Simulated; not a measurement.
Pt22+, 56 electrons, occupied as [Kr] 4d9 4f10 5p1 (not the ground configuration).

All-electron calculation, Dirac Kohn-Sham, Wu-Cohen GGA, spin-unpolarised, spherical densities, finite nucleus; open shells are shared between the two j in proportion to 2j + 1; Fermi nuclear charge, rms radius 5.427 fm. Program: a radial shooting solver on a logarithmic mesh with Libxc functionals.

Energy parts (eV):
total: -496022.82
kinetic: 567838.37
electron-nucleus: -1211861.16
Hartree: 157016.39
exchange-correlation: -9016.41

Orbitals (lengths in bohr, moments of r in powers of bohr; r(90%) holds 90 % of the orbital's charge):
| orbital | occ. | eigenvalue (eV) | r(90%) |
|---|---|---|---|
| 1s1/2 | 2 | -78899.81 | 0.0313 |
| 2s1/2 | 2 | -14369.65 | 0.112 |
| 2p1/2 | 2 | -13805.08 | 0.0984 |
| 2p3/2 | 4 | -12075.50 | 0.110 |
| 3s1/2 | 2 | -3848.295 | 0.274 |
| 3p1/2 | 2 | -3594.048 | 0.266 |
| 3p3/2 | 4 | -3212.659 | 0.287 |
| 3d3/2 | 4 | -2787.879 | 0.260 |
| 3d5/2 | 6 | -2705.560 | 0.266 |
| 4s1/2 | 2 | -1284.664 | 0.582 |
| 4p1/2 | 2 | -1175.700 | 0.590 |
| 4p3/2 | 4 | -1079.237 | 0.631 |
| 4d3/2 | 3.6 | -899.6945 | 0.650 |
| 4d5/2 | 5.4 | -880.9198 | 0.662 |
| 4f5/2 | 4.28571 | -650.7422 | 0.685 |
| 4f7/2 | 5.71429 | -646.2843 | 0.691 |
| 5s1/2 | 0 | -592.5087 | 1.11 |
| 5p1/2 | 0.333333 | -548.3972 | 1.15 |
| 5p3/2 | 0.666667 | -519.4498 | 1.21 |
| 5d3/2 | 0 | -448.2497 | 1.30 |
| 5d5/2 | 0 | -442.6314 | 1.31 |

The highest occupied level is 5p3/2 at -519.45 eV. The configuration is held as typed, so some empty levels lie below it. The density falls to 0.001 e/bohr^3 at r = 1.65 bohr. Summed over all electrons, <r^2> = 7.496 bohr^2, which gives a Langevin (diamagnetic) susceptibility term of -5.94 x 10^-6 cm^3/mol. The electron density at the nucleus is 1.971e+06 e/bohr^3.

Time and hardware: the calculation behind this took 0.14 s of wall time on one thread (processor not recorded).
